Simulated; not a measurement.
Reaction (substitution at a C–C bond): `CC(C)=C[SiH3]` + NH₃ → `C/C(N)=C\[SiH3]` + CH₄

Calculated with an electronic-structure code (gas phase, PBE0-D4/def2-TZVP geometries, no zero-point term in ΔE). CCSD(T)/CBS is the MP2 limit (def2-TZVPP, def2-QZVPP) plus CCSD(T) − MP2 in def2-TZVPP, frozen cores. This one scheme is used for every species. Functionals use def2-TZVPP. B3LYP here is the variant with VWN-RPA as its local correlation; programs differ in this. Each species was taken in one conformer, which may not be the lowest.

`CC(C)=C[SiH3]`:

Cartesian coordinates in Å:
```
C 1.235 0.636 -0.501
C 0.317 -0.476 -0.105
C 0.884 -1.850 -0.276
C -0.918 -0.269 0.366
Si -1.724 1.387 0.618
H 1.524 0.539 -1.552
H 0.792 1.623 -0.362
H 2.161 0.595 0.083
H 1.160 -2.025 -1.321
H 0.177 -2.621 0.030
H 1.801 -1.965 0.311
H -1.505 -1.149 0.624
H -3.094 1.178 1.160
H -0.970 2.240 1.579
H -1.840 2.156 -0.653
```

NH₃:

Cartesian coordinates in Å:
```
N 0.234 -0.079 -0.136
H 0.410 0.095 0.846
H -0.157 0.771 -0.523
H -0.487 -0.787 -0.187
```

`C/C(N)=C\[SiH3]`:

Z-matrix (Å, degrees):
```
C
C 1 1.496
H 1 1.094 2 110.4
H 1 1.089 2 111.9 3 120.7
H 1 1.095 2 110.7 3 -118.9
N 2 1.376 1 113.3 3 58.6
C 2 1.347 1 123.5 3 -118.5
H 6 1.006 2 117.3 1 26.1
H 6 1.006 2 116.9 1 167.5
Si 7 1.840 2 125.7 1 0.9
H 7 1.089 2 117.1 1 179.9
H 10 1.493 7 113.4 2 61.4
H 10 1.493 7 113.1 2 -59.3
H 10 1.488 7 108.7 2 -178.8
```

CH₄:

Z-matrix (Å, degrees):
```
C
H 1 1.090
H 1 1.090 2 109.5
H 1 1.090 2 109.5 3 -120.0
H 1 1.090 2 109.5 3 120.0
```

```json
{"level": "B3LYP-D4", "ΔE (kJ/mol)": "-14.2"}
{"level": "CAM-B3LYP-D4", "ΔE (kJ/mol)": "-14.5"}
{"level": "PBE-QIDH", "ΔE (kJ/mol)": "-10.6"}
{"level": "RPA@PBE/def2-TZVPP", "ΔE (kJ/mol)": "-3.9"}
```

(1) What does CCSD(T)/CBS give? (An estimate is asked.)

Largest T1 diagnostic among the species: 0.012.

## Answers

(1) The calculation gave: -2.5 kJ/mol. The listed levels differ from it by -11.7, -12.0, -8.1, -1.4 kJ/mol.

Leaving LDA and LC-ωPBE aside and taking each functional with its dispersion term where it has one, the values, not all of them listed here, spread over 7.4 kJ/mol, from r2SCAN-D4 to ωB97M-V. LDA lies −6.1 kJ/mol from PBE without D4. From BLYP to BHLYP (50 % exact exchange), in def2-TZVPP and without D4, ΔE moves by +3.6 kJ/mol.

CCSD(T)/CBS has its own doubt, a few kJ/mol and more with outer-core shells, so smaller differences from it don't rank the levels.

Wall-clock times of runs on species here (4 to 15 atoms): PBE0-D4/def2-TZVPP single point (4 runs), 0.25 to 4.7 s each on 2 to 4 threads; LC-wPBE/def2-TZVPP single point (3 runs), 0.75 to 5 s each on 2 to 4 threads; B3LYP-D4/def2-TZVPP single point (4 runs), 0.4 to 7.5 s each on 2 to 4 threads; wB97M-V/def2-TZVPP single point (4 runs), 0.9 to 16 s each on 2 to 4 threads; MP2/def2-QZVPP single point (2 runs), 36 to 45 s each on 4 threads; PBE0-D4/def2-TZVP vibrational analysis (4 runs), 1.7 s to 4.8 min each on 2 to 4 threads. They ran on AMD EPYC 7R13 or Arm Neoverse V2 (where recorded). Some hosts were shared, and the program was a development build.
